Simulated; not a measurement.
Trial structure: [NbH4]+, start shape: square planar.

```xyz
5

Nb     0.0000     0.0000     0.0000
H      2.0412     0.0000     0.0000
H      0.0000     2.0412     0.0000
H     -2.0412     0.0000     0.0000
H      0.0000    -2.0412     0.0000
```
Charge +1, spin multiplicity 1.

Problem. Describe the outcome of relaxing it with CCSD(T)/def2-TZVP with def2 ECPs, restricted, no frozen orbitals.

Solution. After 9 energy evaluations the energy has fallen by 95.1 kcal/mol and the intended bonds are there, in a shape that is four-coordinate with largest angles of 162° and 133°. The end point (C2v): saddle of order 3, 2339i, 981i, 431i cm⁻¹. The lowest imaginary mode moves mainly H2, H5.
Followed downhill from there, the structure relaxes by a further 58.3 kcal/mol and now the bonds are those of the previous point, in a shape that is four-coordinate with largest angles of 105° and 105° (now against before: H–Nb 1.70 against 1.70/1.80 Å; sorted bond angles differing by up to 65°). The end point (C4v): minimum.

Final distances Nb1–H2 1.704 Å, Nb1–H3 1.704 Å, Nb1–H4 1.704 Å, Nb1–H5 1.704 Å; angles at Nb1 68, 68, 68, 68, 105, 105°.

Another start of this set ends 2.03 kcal/mol lower at this level (tetrahedral; that end against this one: sorted bond angles differing by up to 41°; Td). Frozen orbitals beyond the core potentials: 0. Bonds are judged by distance (1.2 times the sum of covalent radii, 1.32 for bridging hydrogen, 1.5 where pieces are held stiffly; atoms across a flat four-ring of two O, N, S or halogen bridges, and doubly bridged s-block atoms, are not joined).

The first relaxation and Hessian took around 3 core-minutes (rough).
